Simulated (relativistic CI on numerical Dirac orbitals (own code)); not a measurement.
Energy levels of Th¹⁴⁺

Computed by Dirac-Coulomb-Breit CI, separate exchange-only KLI orbitals for each configuration, a model potential for QED, unscaled Slater integrals (own radial code, finite nucleus).

Configuration list (outside the closed core [Kr] 4d10): 4f14.5s2.5p6.5d8, 4f14.5s2.5p6.5d7.5f, 4f14.5s2.5p5.5d9, 4f14.5s2.5p6.5d7.6s, 4f14.5s2.5p6.5d7.6p, 4f14.5s2.5p6.5d7.5g, 4f14.5s.5p6.5d9, 4f14.5s2.5p5.5d8.5f, 4f14.5s2.5p6.5d6.5f.6s, 4f14.5s2.5p6.5d6.6s.6p, 4f14.5s2.5p6.5d7.6d, 4f14.5s2.5p6.5d7.7s, 4f14.5s2.5p5.5d8.5g, 4f14.5s2.5p5.5d8.6s, 4f14.5s.5p6.5d8.5f, 4f14.5s2.5p6.5d7.7p, 4f14.5s2.5p6.5d7.6f, 4f14.5s2.5p6.5d6.5g.6p, 4f14.5s2.5p6.5d7.8p, 4f13.5s2.5p6.5d9, 4f14.5s2.5p6.5d6.6s2, 4f14.5s2.5p6.5d5.5f.6s2, 4f14.5s2.5p6.5d5.6s2.6p, 4f14.5s2.5p6.5d5.5g.6s2. Double excitations out of closed p, d and f shells are left out; levels of such configurations are missing from the list, as are those of other unlisted configurations, and high levels can miss mixing partners.

The lowest level is 4f14.5s2.5p6.5d8 3F_4, with 90 % of that term; Hund's rules for 4f14.5s2.5p6.5d8 give 3F with J = 4, in agreement.

```tsv
No.	Configuration	Term	J	E (cm⁻¹)	%	Landé g
1	4f14.5s2.5p6.5d8	3F	4	0	90	1.225
2	4f14.5s2.5p6.5d8	1D	2	15220	49	1.159
3	4f14.5s2.5p6.5d8	3P	0	47720	65	
4	4f14.5s2.5p6.5d8	3F	3	56889	99	1.082
5	4f14.5s2.5p6.5d8	3P	2	71788	51	1.131
6	4f14.5s2.5p6.5d8	3P	1	78980	99	1.500
7	4f14.5s2.5p6.5d8	1G	4	82386	90	1.023
8	4f14.5s2.5p6.5d8	3F	2	126458	51	0.873
9	4f14.5s2.5p6.5d8	1S	0	173633	65	
10	5d7(4F).6s	5F	5	572638	71	1.336
11	5d7(4F).6s	3F	4	586580	41	1.178
12	5d7(2P).6s	3P	2	598163	50	1.451
13	5d7(2D).6s	3D	1	603000	30	0.961
14	5d7(2D).6s	3D	3	605272	43	1.393
15	5d7(2D).6s	3D	2	613090	22	1.111
16	5d7(4F).6s	5F	4	630270	70	1.286
17	5d7(4F).6s	5F	3	636164	50	1.234
18	5d7(2G).6s	3G	5	645337	41	1.190
19	5d7(4F).6s	5F	1	646749	32	1.176
20	5d7(4P).6s	5P	3	649584	41	1.340
21	5d7(4P).6s	5P	2	650664	25	1.209
22	5d7(2H).6s	3H	4	652633	35	1.031
23	5d7(4P).6s	3P	1	658104	37	1.437
24	5d7(2H).6s	3H	6	659771	100	1.166
25	5d7(4P).6s	3P	2	660094	50	1.315
26	5d7(2P).6s	3P	0	663269	100	
27	5d7(2H).6s	1H	5	666833	54	1.020
28	5d7(2G).6s	3G	3	670731	52	0.910
29	5d7(2F).6s	3F	4	671170	44	1.120
30	5d7(2F).6s	3F	2	681017	72	0.793
```

Energies count from the lowest computed level. Percentages are summed over parent terms; the parents shown are those of the largest component, closed shells are left out there.

The mean weight of the leading LS term, summed over parents, in these 30 levels is 57 %, and that of the leading jj configuration (from the same eigenvectors) 95 %, so jj coupling describes them better and the LS labels are nominal.

At this charge transitions that keep the count of f electrons are usually good to a few per cent. Terms inside the open d or f shell come out 10 to 20 % too wide with unscaled integrals. Levels and lines within the n = 5 or 6 shells can be off by up to 10 % or somewhat more, and those that change n by about 2 %, since core polarisation is missing. Levels that differ in their count of f electrons can be misplaced by several ten thousand cm⁻¹, since the correlation energy of f electrons is missing or only estimated; rates across such gaps can be off by orders of magnitude.

LS names give the leading component of a level, which can be under half, so a name can repeat, a term be missing and a line seem to break the LS rules.

Timing: the run behind this took 12 s of wall time on one thread of Arm Neoverse V1. The host was shared, so the time is rough.
